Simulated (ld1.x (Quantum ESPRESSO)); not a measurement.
plutonium PAW: all-electron and pseudo phase curves

ld1.x (Quantum ESPRESSO) 7.5 input, shortened:

```
&input
   title='Pu', zed=94., rel=0, dft='PBE', iswitch=3,
   config='[Rn] 5f6 6d0 7s0 7p0'
 /
 &inputp
   pseudotype=3, lpaw=.true., tm=.true., lloc=-1, rcloc=2.45,
   nlcc=.true., new_core_ps=.true.,
   which_augfun='BESSEL', rmatch_augfun=0.85
 /
8
6S  1  0   2.00   0.00  2.20  2.80  0.0
7S  2  0   0.00   0.00  2.20  2.80  0.0
6P  2  1   6.00   0.00  2.50  2.95  0.0
7P  3  1   0.00   0.00  2.50  2.95  0.0
5D  3  2  10.00   0.00  1.10  1.20  0.0
6D  4  2   0.00   0.00  1.10  1.20  0.0
5F  4  3   6.00   0.00  1.05  1.40  0.0
5F  4  3   0.00   0.75  1.05  1.40  0.0
 &test
   configts(1)='5d10 5f6 6s2 6p6 6d0 7s0 7p0'
 /
```

The phase is arctan(r·u′/u) with u = r·R(r), unwrapped; energies in Ry, scanned from -11 to 5 Ry. A pole is an energy at which the radial function vanishes at the test radius. The pseudo phase is shifted by a multiple of π to meet the all-electron one at the reference energy, and phase errors are pseudo minus all-electron; the curves can meet again beyond the range given. Levels narrower than the energy grid can be missing from the lists of poles.

Q: For each channel, where are the poles, and over which energies does the pseudopotential scatter like the atom?

A:

| channel | radius (bohr) | reference energy (Ry) | poles, all-electron | poles, pseudo | unbroken range about the reference energy with phases within 0.05 rad | phase error 1 Ry above the reference energy (rad) |
| --- | --- | --- | --- | --- | --- | --- |
| s | 3.20 | -0.90 | -3.38, 1.86 | -3.38, 1.86, 4.60 | below 3.6 | +0.000 |
| p | 3.20 | -0.67 | -2.24, 2.85 | -2.24, 2.97 | below 4.9 | +0.007 |
| d | 3.20 | -1.01 | -0.33, 4.87 | -0.33 | below 1.7 | +0.001 |
| f | 3.20 | -1.50 | -1.46, 2.29 | -1.46, 2.30 | below 4.5 | +0.000 |

The ghost test of this file was not conclusive. Its overlap operator is not positive definite in a basis up to 400 Ry (lowest eigenvalue p -0.04), so the file is unfit for use: the generalised eigenproblem breaks down once the basis is large enough, and its test numbers describe a broken file.

Phases in the s channel:

```json
{"E (Ry)": "-11.00", "all-electron": "1.468", "pseudo": "1.468"}
{"E (Ry)": "-10.76", "all-electron": "1.467", "pseudo": "1.467"}
{"E (Ry)": "-10.52", "all-electron": "1.465", "pseudo": "1.465"}
{"E (Ry)": "-10.28", "all-electron": "1.464", "pseudo": "1.464"}
{"E (Ry)": "-10.04", "all-electron": "1.462", "pseudo": "1.462"}
{"E (Ry)": "-9.80", "all-electron": "1.460", "pseudo": "1.461"}
{"E (Ry)": "-9.56", "all-electron": "1.459", "pseudo": "1.459"}
{"E (Ry)": "-9.32", "all-electron": "1.457", "pseudo": "1.457"}
{"E (Ry)": "-9.08", "all-electron": "1.455", "pseudo": "1.455"}
{"E (Ry)": "-8.84", "all-electron": "1.453", "pseudo": "1.453"}
{"E (Ry)": "-8.60", "all-electron": "1.451", "pseudo": "1.451"}
{"E (Ry)": "-8.36", "all-electron": "1.449", "pseudo": "1.449"}
{"E (Ry)": "-8.12", "all-electron": "1.446", "pseudo": "1.446"}
{"E (Ry)": "-7.88", "all-electron": "1.444", "pseudo": "1.444"}
{"E (Ry)": "-7.64", "all-electron": "1.441", "pseudo": "1.441"}
{"E (Ry)": "-7.40", "all-electron": "1.438", "pseudo": "1.438"}
{"E (Ry)": "-7.16", "all-electron": "1.435", "pseudo": "1.435"}
{"E (Ry)": "-6.92", "all-electron": "1.432", "pseudo": "1.432"}
{"E (Ry)": "-6.68", "all-electron": "1.429", "pseudo": "1.429"}
{"E (Ry)": "-6.44", "all-electron": "1.425", "pseudo": "1.425"}
{"E (Ry)": "-6.20", "all-electron": "1.420", "pseudo": "1.421"}
{"E (Ry)": "-5.96", "all-electron": "1.416", "pseudo": "1.416"}
{"E (Ry)": "-5.72", "all-electron": "1.411", "pseudo": "1.411"}
{"E (Ry)": "-5.48", "all-electron": "1.405", "pseudo": "1.405"}
{"E (Ry)": "-5.24", "all-electron": "1.398", "pseudo": "1.398"}
{"E (Ry)": "-5.00", "all-electron": "1.390", "pseudo": "1.390"}
{"E (Ry)": "-4.76", "all-electron": "1.380", "pseudo": "1.380"}
{"E (Ry)": "-4.52", "all-electron": "1.367", "pseudo": "1.367"}
{"E (Ry)": "-4.28", "all-electron": "1.350", "pseudo": "1.350"}
{"E (Ry)": "-4.04", "all-electron": "1.320", "pseudo": "1.320"}
{"E (Ry)": "-3.80", "all-electron": "1.249", "pseudo": "1.250"}
{"E (Ry)": "-3.56", "all-electron": "0.276", "pseudo": "0.276"}
{"E (Ry)": "-3.32", "all-electron": "-1.631", "pseudo": "-1.631"}
{"E (Ry)": "-3.08", "all-electron": "-1.721", "pseudo": "-1.721"}
{"E (Ry)": "-2.84", "all-electron": "-1.761", "pseudo": "-1.761"}
{"E (Ry)": "-2.60", "all-electron": "-1.791", "pseudo": "-1.791"}
{"E (Ry)": "-2.36", "all-electron": "-1.820", "pseudo": "-1.820"}
{"E (Ry)": "-2.12", "all-electron": "-1.853", "pseudo": "-1.853"}
{"E (Ry)": "-1.88", "all-electron": "-1.894", "pseudo": "-1.894"}
{"E (Ry)": "-1.64", "all-electron": "-1.948", "pseudo": "-1.948"}
{"E (Ry)": "-1.40", "all-electron": "-2.025", "pseudo": "-2.025"}
{"E (Ry)": "-1.16", "all-electron": "-2.147", "pseudo": "-2.147"}
{"E (Ry)": "-0.92", "all-electron": "-2.363", "pseudo": "-2.363"}
{"E (Ry)": "-0.68", "all-electron": "-2.784", "pseudo": "-2.784"}
{"E (Ry)": "-0.44", "all-electron": "-3.452", "pseudo": "-3.452"}
{"E (Ry)": "-0.20", "all-electron": "-3.987", "pseudo": "-3.986"}
{"E (Ry)": "0.04", "all-electron": "-4.266", "pseudo": "-4.266"}
{"E (Ry)": "0.28", "all-electron": "-4.416", "pseudo": "-4.416"}
{"E (Ry)": "0.52", "all-electron": "-4.507", "pseudo": "-4.507"}
{"E (Ry)": "0.76", "all-electron": "-4.569", "pseudo": "-4.569"}
{"E (Ry)": "1.00", "all-electron": "-4.613", "pseudo": "-4.613"}
{"E (Ry)": "1.24", "all-electron": "-4.648", "pseudo": "-4.648"}
{"E (Ry)": "1.48", "all-electron": "-4.676", "pseudo": "-4.676"}
{"E (Ry)": "1.72", "all-electron": "-4.699", "pseudo": "-4.700"}
{"E (Ry)": "1.96", "all-electron": "-4.721", "pseudo": "-4.721"}
{"E (Ry)": "2.20", "all-electron": "-4.740", "pseudo": "-4.742"}
{"E (Ry)": "2.44", "all-electron": "-4.758", "pseudo": "-4.761"}
{"E (Ry)": "2.68", "all-electron": "-4.777", "pseudo": "-4.782"}
{"E (Ry)": "2.92", "all-electron": "-4.796", "pseudo": "-4.804"}
{"E (Ry)": "3.16", "all-electron": "-4.816", "pseudo": "-4.830"}
{"E (Ry)": "3.40", "all-electron": "-4.839", "pseudo": "-4.865"}
{"E (Ry)": "3.64", "all-electron": "-4.866", "pseudo": "-4.920"}
{"E (Ry)": "3.88", "all-electron": "-4.899", "pseudo": "-5.043"}
{"E (Ry)": "4.12", "all-electron": "-4.943", "pseudo": "-5.855"}
{"E (Ry)": "4.36", "all-electron": "-5.003", "pseudo": "-7.654"}
{"E (Ry)": "4.60", "all-electron": "-5.098", "pseudo": "-7.853"}
{"E (Ry)": "4.84", "all-electron": "-5.264", "pseudo": "-7.937"}
```

Timing: the calculation behind this needed 1.3 s (wall time) on one thread (processor not recorded).
